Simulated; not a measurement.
Spin polarisation of the 6d5 shell in the hassium ion Hs+. Start: [Rn] 5f14 6d(up 2.5, down 2.5) 7s2; electrons of 6d are moved from spin down to spin up, other shells keep equal spins. Calculated with a radial shooting solver on a logarithmic mesh with Libxc functionals: scalar-relativistic Kohn-Sham, PBE, spin-polarised, spherical densities, point nucleus.

| moment (Bohr magnetons) | E - E(0) (eV) | e(6d up) (eV) | e(6d down) (eV) | 7s down minus up (eV) | 5f down minus up (eV) | 6p down minus up (eV) |
|---|---|---|---|---|---|---|
| 0 | 0.000 | -14.088 | -14.088 | 0.000 | 0.000 | 0.000 |
| 1 | -0.146 | -14.365 | -13.780 | 0.468 | 0.111 | 0.456 |
| 2 | -0.585 | -14.614 | -13.441 | 0.939 | 0.222 | 0.914 |
| 3 | -1.319 | -14.834 | -13.068 | 1.417 | 0.333 | 1.374 |
| 4 | -2.350 | -15.026 | -12.661 | 1.903 | 0.445 | 1.839 |
| 5 | -3.682 | -15.187 | -12.221 | 2.394 | 0.558 | 2.307 |

At moment 5 the spin-polarisation energy is -3.682 eV and the 6d exchange splitting 2.966 eV, that is 0.593 eV per Bohr magneton; E = -I m^2/4 would give I = 0.589 eV.

Run times: 6 timed runs behind this took 0.43 to 0.46 s of wall time each (median 0.44 s), on one thread (processor not recorded).
